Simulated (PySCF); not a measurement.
PySCF input file for Cl₂H₃NSi, SMILES N[SiH](Cl)Cl, B3LYP/def2-TZVPD. The structure is a stationary point at PBE-D3(BJ)/def2-SVP. The values are those of a single conformer.

```python
import numpy as np
from pyscf import gto, scf, dft, lo
from pyscf.data import radii
from pyscf.prop.polarizability import rks as pol

mol = gto.M(
    atom='''
    Si    0.48265498    0.32243059    0.05169986
    N     0.00940050    1.95642403   -0.20022696
    Cl   -0.42847728   -0.63172408    1.67072561
    Cl   -0.05193562   -0.73879547   -1.64440675
    H     1.95417797    0.26629237    0.28370563
    H     0.33369482    2.66700655    0.46175779
    H    -0.94382660    2.15653720   -0.51509355
    ''',
    basis='def2-TZVPD',
    charge=0,
    spin=0,
    max_memory=1600,
    verbose=4,
)
mf = dft.RKS(mol, xc='b3lyp').density_fit(auxbasis='def2-universal-jkfit')
mf.grids.level = 3
mf.conv_tol = 1e-10
mf.max_cycle = 100
mf.kernel()
mf.analyze()

# [left out here: the lines that compute and print the populations, bond orders and multipoles]
```

It prints:

```
PySCF version 2.14.0

[INPUT] verbose = 4
[INPUT] num. atoms = 7
[INPUT] num. electrons = 58
[INPUT] charge = 0
[INPUT] spin (= nelec alpha-beta = 2S) = 0
[INPUT] symmetry False subgroup None
[INPUT] Mole.unit = angstrom
[INPUT] Symbol           X                Y                Z      unit          X                Y                Z       unit  Magmom
[INPUT]  1 Si     0.482654980000   0.322430590000   0.051699860000 AA    0.912085724857   0.609305509282   0.097698576078 Bohr   0.0
[INPUT]  2 N      0.009400500000   1.956424030000  -0.200226960000 AA    0.017764370434   3.697105600218  -0.378374117154 Bohr   0.0
[INPUT]  3 Cl    -0.428477280000  -0.631724080000   1.670725610000 AA   -0.809704709799  -1.193785497493   3.157213832197 Bohr   0.0
[INPUT]  4 Cl    -0.051935620000  -0.738795470000  -1.644406750000 AA   -0.098144097909  -1.396121100369  -3.107478394886 Bohr   0.0
[INPUT]  5 H      1.954177970000   0.266292370000   0.283705630000 AA    3.692861161959   0.503219648361   0.536125940697 Bohr   0.0
[INPUT]  6 H      0.333694820000   2.667006550000   0.461757790000 AA    0.630591818986   5.039911951921   0.872595758984 Bohr   0.0
[INPUT]  7 H     -0.943826600000   2.156537200000  -0.515093550000 AA   -1.783573783079   4.075264685436  -0.973385738030 Bohr   0.0

nuclear repulsion = 273.859115003727
number of shells = 75
number of NR pGTOs = 298
number of NR cGTOs = 199
basis = def2-TZVPD
ecp = {}


[settings echo left out]
init E= -1266.89335474283
  HOMO = -0.326823033641294  LUMO = -0.0410839044891028  gap/eV = 7.77536
cycle= 1 E= -1266.64330593213  delta_E= 0.25  |g|= 0.522  |ddm|= 2.01
  HOMO = -0.227005519679928  LUMO = -0.0136539870296494  gap/eV = 5.80559
cycle= 2 E= -1266.58606611885  delta_E= 0.0572  |g|= 0.739  |ddm|= 0.88
  HOMO = -0.299358343351996  LUMO = -0.0182905902425524  gap/eV = 7.64824
cycle= 3 E= -1266.70267836025  delta_E= -0.117  |g|= 0.0717  |ddm|= 0.514
  HOMO = -0.293332614671087  LUMO = -0.0153621121898872  gap/eV = 7.56396
[...]
MO #146 energy= 2.09391053934877   occ= 0
MO #147 energy= 2.10334114620445   occ= 0
MO #148 energy= 2.12093232706992   occ= 0
MO #149 energy= 2.16867338554321   occ= 0
MO #150 energy= 2.18009385487109   occ= 0
MO #151 energy= 2.19936878965715   occ= 0
MO #152 energy= 2.23910790372722   occ= 0
MO #153 energy= 2.32866556875796   occ= 0
MO #154 energy= 2.37018098784836   occ= 0
MO #155 energy= 2.38548106254777   occ= 0
MO #156 energy= 2.40537391473851   occ= 0
MO #157 energy= 2.42368927659813   occ= 0
MO #158 energy= 2.4272532216753    occ= 0
MO #159 energy= 2.44635623498012   occ= 0
MO #160 energy= 2.45524259512484   occ= 0
MO #161 energy= 2.47568059682813   occ= 0
MO #162 energy= 2.51188407482589   occ= 0
MO #163 energy= 2.52078919175109   occ= 0
MO #164 energy= 2.59168855823146   occ= 0
MO #165 energy= 2.6155943599237    occ= 0
MO #166 energy= 2.63361912571445   occ= 0
MO #167 energy= 2.76197012653701   occ= 0
MO #168 energy= 2.77000746639156   occ= 0
MO #169 energy= 2.80782170696675   occ= 0
MO #170 energy= 2.89258865488423   occ= 0
MO #171 energy= 2.99267769776554   occ= 0
MO #172 energy= 3.01747722517178   occ= 0
MO #173 energy= 3.22214783046162   occ= 0
MO #174 energy= 3.36471548830416   occ= 0
MO #175 energy= 4.11796235304468   occ= 0
MO #176 energy= 4.15964856918089   occ= 0
MO #177 energy= 4.26089829967708   occ= 0
MO #178 energy= 4.29612493302887   occ= 0
MO #179 energy= 4.40548336681491   occ= 0
MO #180 energy= 4.76287197069848   occ= 0
MO #181 energy= 4.79430498526307   occ= 0
MO #182 energy= 4.8845185635909    occ= 0
MO #183 energy= 5.00527496114999   occ= 0
MO #184 energy= 5.07090185823209   occ= 0
MO #185 energy= 5.29031536071031   occ= 0
MO #186 energy= 5.67772657380836   occ= 0
MO #187 energy= 6.28003371447056   occ= 0
MO #188 energy= 6.37674720237335   occ= 0
MO #189 energy= 6.681517370706     occ= 0
MO #190 energy= 10.7922978924779   occ= 0
MO #191 energy= 10.8246173502292   occ= 0
MO #192 energy= 10.8379264753091   occ= 0
MO #193 energy= 10.8604112319116   occ= 0
MO #194 energy= 10.8997165470152   occ= 0
MO #195 energy= 11.1341513590646   occ= 0
MO #196 energy= 11.5279224347122   occ= 0
MO #197 energy= 25.3220307287283   occ= 0
MO #198 energy= 25.4535348124746   occ= 0
MO #199 energy= 32.0230960696904   occ= 0
 ** Mulliken pop on meta-lowdin orthogonal AOs  **
 ** Mulliken pop  **
pop of  0 Si 1s           1.99999
pop of  0 Si 2s           1.99966
pop of  0 Si 3s           0.96918
pop of  0 Si 4s           0.00642
pop of  0 Si 5s           0.00061
pop of  0 Si 6s           0.00051
pop of  0 Si 2px          1.99987
pop of  0 Si 2py          1.99986
pop of  0 Si 2pz          1.99985
pop of  0 Si 3px          0.78139
pop of  0 Si 3py          0.57440
pop of  0 Si 3pz          0.59231
pop of  0 Si 4px          0.00975
pop of  0 Si 4py          0.00851
pop of  0 Si 4pz          0.01116
pop of  0 Si 5px          0.00087
pop of  0 Si 5py          0.00203
pop of  0 Si 5pz          0.00075
pop of  0 Si 6px          0.00009
pop of  0 Si 6py          0.00016
pop of  0 Si 6pz          0.00004
pop of  0 Si 3dxy         0.01080
pop of  0 Si 3dyz         0.01659
pop of  0 Si 3dz^2        0.01281
pop of  0 Si 3dxz         0.01015
pop of  0 Si 3dx2-y2      0.01201
pop of  0 Si 4dxy         0.00129
pop of  0 Si 4dyz         0.00261
pop of  0 Si 4dz^2        0.00259
pop of  0 Si 4dxz         0.00149
pop of  0 Si 4dx2-y2      0.00335
pop of  0 Si 5dxy         0.00043
pop of  0 Si 5dyz         0.00183
pop of  0 Si 5dz^2        0.00077
pop of  0 Si 5dxz         0.00045
pop of  0 Si 5dx2-y2      0.00128
pop of  0 Si 4f-3         0.00057
pop of  0 Si 4f-2         0.00033
pop of  0 Si 4f-1         0.00167
pop of  0 Si 4f+0         0.00101
pop of  0 Si 4f+1         0.00085
pop of  0 Si 4f+2         0.00127
pop of  0 Si 4f+3         0.00098
pop of  1 N 1s            1.99991
pop of  1 N 2s            1.34828
pop of  1 N 3s            0.00200
pop of  1 N 4s            0.00224
pop of  1 N 5s            0.00034
pop of  1 N 6s            0.00025
pop of  1 N 2px           1.39256
pop of  1 N 2py           1.35569
pop of  1 N 2pz           1.58032
pop of  1 N 3px           0.00542
pop of  1 N 3py           0.00230
pop of  1 N 3pz           0.01053
pop of  1 N 4px           0.00050
pop of  1 N 4py           0.00124
pop of  1 N 4pz           0.00048
pop of  1 N 3dxy          0.00045
pop of  1 N 3dyz          0.00174
pop of  1 N 3dz^2         0.00195
pop of  1 N 3dxz          0.00142
pop of  1 N 3dx2-y2       0.00178
pop of  1 N 4dxy          0.00063
pop of  1 N 4dyz          0.00063
pop of  1 N 4dz^2         0.00026
pop of  1 N 4dxz          0.00036
pop of  1 N 4dx2-y2       0.00043
pop of  1 N 5dxy          0.00069
pop of  1 N 5dyz          0.00103
pop of  1 N 5dz^2         0.00047
pop of  1 N 5dxz          0.00039
pop of  1 N 5dx2-y2       0.00070
pop of  1 N 4f-3          0.00024
pop of  1 N 4f-2          0.00024
pop of  1 N 4f-1          0.00030
pop of  1 N 4f+0          0.00024
pop of  1 N 4f+1          0.00030
pop of  1 N 4f+2          0.00047
pop of  1 N 4f+3          0.00043
pop of  2 Cl 1s           1.99999
pop of  2 Cl 2s           1.99969
pop of  2 Cl 3s           1.87369
pop of  2 Cl 4s           0.00258
pop of  2 Cl 5s           0.00112
pop of  2 Cl 6s           0.00048
pop of  2 Cl 2px          1.99991
pop of  2 Cl 2py          1.99991
pop of  2 Cl 2pz          1.99991
pop of  2 Cl 3px          1.86062
pop of  2 Cl 3py          1.85027
pop of  2 Cl 3pz          1.69736
pop of  2 Cl 4px          0.00254
pop of  2 Cl 4py          0.00165
pop of  2 Cl 4pz          0.00211
pop of  2 Cl 5px          0.00032
pop of  2 Cl 5py          0.00041
pop of  2 Cl 5pz          0.00049
pop of  2 Cl 6px          0.00027
pop of  2 Cl 6py          0.00022
pop of  2 Cl 6pz          0.00021
pop of  2 Cl 7px          0.00009
pop of  2 Cl 7py          0.00009
pop of  2 Cl 7pz          0.00018
pop of  2 Cl 3dxy         0.00246
pop of  2 Cl 3dyz         0.00583
pop of  2 Cl 3dz^2        0.00469
pop of  2 Cl 3dxz         0.00546
pop of  2 Cl 3dx2-y2      0.00153
pop of  2 Cl 4dxy         0.00039
pop of  2 Cl 4dyz         0.00052
pop of  2 Cl 4dz^2        0.00064
pop of  2 Cl 4dxz         0.00051
pop of  2 Cl 4dx2-y2      0.00038
pop of  2 Cl 5dxy         0.00017
pop of  2 Cl 5dyz         0.00049
pop of  2 Cl 5dz^2        0.00023
pop of  2 Cl 5dxz         0.00028
pop of  2 Cl 5dx2-y2      0.00018
pop of  2 Cl 4f-3         0.00007
pop of  2 Cl 4f-2         0.00043
pop of  2 Cl 4f-1         0.00041
pop of  2 Cl 4f+0         0.00021
pop of  2 Cl 4f+1         0.00038
pop of  2 Cl 4f+2         0.00019
pop of  2 Cl 4f+3         0.00007
pop of  3 Cl 1s           1.99999
pop of  3 Cl 2s           1.99969
pop of  3 Cl 3s           1.86514
pop of  3 Cl 4s           0.00227
pop of  3 Cl 5s           0.00075
pop of  3 Cl 6s           0.00022
pop of  3 Cl 2px          1.99992
pop of  3 Cl 2py          1.99991
pop of  3 Cl 2pz          1.99990
pop of  3 Cl 3px          1.89965
pop of  3 Cl 3py          1.83214
pop of  3 Cl 3pz          1.66023
pop of  3 Cl 4px          0.00253
pop of  3 Cl 4py          0.00178
pop of  3 Cl 4pz          0.00227
pop of  3 Cl 5px          0.00030
pop of  3 Cl 5py          0.00044
pop of  3 Cl 5pz          0.00032
pop of  3 Cl 6px          0.00031
pop of  3 Cl 6py          0.00025
pop of  3 Cl 6pz          0.00024
pop of  3 Cl 7px          0.00007
pop of  3 Cl 7py          0.00009
pop of  3 Cl 7pz          0.00019
pop of  3 Cl 3dxy         0.00162
pop of  3 Cl 3dyz         0.00805
pop of  3 Cl 3dz^2        0.00560
pop of  3 Cl 3dxz         0.00369
pop of  3 Cl 3dx2-y2      0.00157
pop of  3 Cl 4dxy         0.00031
pop of  3 Cl 4dyz         0.00054
pop of  3 Cl 4dz^2        0.00054
pop of  3 Cl 4dxz         0.00053
pop of  3 Cl 4dx2-y2      0.00049
pop of  3 Cl 5dxy         0.00021
pop of  3 Cl 5dyz         0.00025
pop of  3 Cl 5dz^2        0.00025
pop of  3 Cl 5dxz         0.00019
pop of  3 Cl 5dx2-y2      0.00032
pop of  3 Cl 4f-3         0.00004
pop of  3 Cl 4f-2         0.00031
pop of  3 Cl 4f-1         0.00065
pop of  3 Cl 4f+0         0.00027
pop of  3 Cl 4f+1         0.00026
pop of  3 Cl 4f+2         0.00025
pop of  3 Cl 4f+3         0.00005
pop of  4 H 1s            1.09365
pop of  4 H 2s            0.00399
pop of  4 H 3s            0.00108
pop of  4 H 2px           0.00405
pop of  4 H 2py           0.00098
pop of  4 H 2pz           0.00107
pop of  4 H 3px           0.00109
pop of  4 H 3py           0.00114
pop of  4 H 3pz           0.00113
pop of  5 H 1s            0.74209
pop of  5 H 2s            0.00402
pop of  5 H 3s            0.00355
pop of  5 H 2px           0.00143
pop of  5 H 2py           0.00110
pop of  5 H 2pz           0.00323
pop of  5 H 3px           0.00114
pop of  5 H 3py           0.00042
pop of  5 H 3pz           0.00162
pop of  6 H 1s            0.74272
pop of  6 H 2s            0.00425
pop of  6 H 3s            0.00362
pop of  6 H 2px           0.00177
pop of  6 H 2py           0.00068
pop of  6 H 2pz           0.00309
pop of  6 H 3px           0.00078
pop of  6 H 3py           0.00093
pop of  6 H 3pz           0.00147
 [note: PySCF takes these on meta-Lowdin orbitals]
 ** Mulliken atomic charges  **
charge of    0Si =      0.95747
charge of    1N =     -0.71722
charge of    2Cl =     -0.31960
charge of    3Cl =     -0.29456
charge of    4H =     -0.10816
charge of    5H =      0.24141
charge of    6H =      0.24068
Dipole moment(X, Y, Z, Debye):  0.11702,  2.22810,  0.40545
Mulliken charges [ 0.6447 -0.4172 -0.291  -0.2705 -0.0917  0.2079  0.2178] spin [0. 0. 0. 0. 0. 0. 0.]
lowdin charges [-0.2869 -0.1581  0.1887  0.2285 -0.0427  0.0347  0.0359] spin [0. 0. 0. 0. 0. 0. 0.]
meta_lowdin charges [ 0.9575 -0.7172 -0.3196 -0.2946 -0.1082  0.2414  0.2407] spin [0. 0. 0. 0. 0. 0. 0.]
IAO charges [ 1.0896 -0.8521 -0.3416 -0.3165 -0.136   0.2785  0.278 ] spin [0. 0. 0. 0. 0. 0. 0.]
bond order Si1-N2: Mayer 1.201, Wiberg (Lowdin) 1.504
bond order Si1-Cl3: Mayer 1.006, Wiberg (Lowdin) 1.933
bond order N2-Cl3: Mayer 0.081, Wiberg (Lowdin) 0.195
bond order Si1-Cl4: Mayer 1.045, Wiberg (Lowdin) 1.944
bond order N2-Cl4: Mayer 0.024, Wiberg (Lowdin) 0.229
bond order Cl3-Cl4: Mayer 0.044, Wiberg (Lowdin) 0.281
bond order Si1-H5: Mayer 0.979, Wiberg (Lowdin) 0.822
bond order N2-H5: Mayer 0.009, Wiberg (Lowdin) 0.138
bond order Cl3-H5: Mayer 0.038, Wiberg (Lowdin) 0.155
bond order Cl4-H5: Mayer 0.031, Wiberg (Lowdin) 0.139
bond order Si1-H6: Mayer 0.020, Wiberg (Lowdin) 0.174
bond order N2-H6: Mayer 0.958, Wiberg (Lowdin) 1.089
bond order Si1-H7: Mayer 0.031, Wiberg (Lowdin) 0.174
bond order N2-H7: Mayer 0.949, Wiberg (Lowdin) 1.083
bond order H6-H7: Mayer 0.005, Wiberg (Lowdin) 0.125
dipole / D [0.117  2.2281 0.4055] traceless quadrupole (Buckingham) / D A [[ 1.0645 -2.0837  2.7195]
 [-2.0837  4.7334  3.0452]
 [ 2.7195  3.0452 -5.7979]]
ESP charges [ 0.3618 -0.8385 -0.1657 -0.1132  0.0091  0.3737  0.3728]
Isotropic polarizability 63.7705810965
Polarizability anisotropy 12.3462715261
 [note: both in bohr^3; this anisotropy uses only the diagonal elements in the input frame. The off-diagonal ones (xy 2.35, xz -1.52, yz -0.60) are omitted, so the rotationally invariant anisotropy is larger]
```

The calculation finished and met its thresholds.

Cost: about 70 core-seconds (a rough figure).
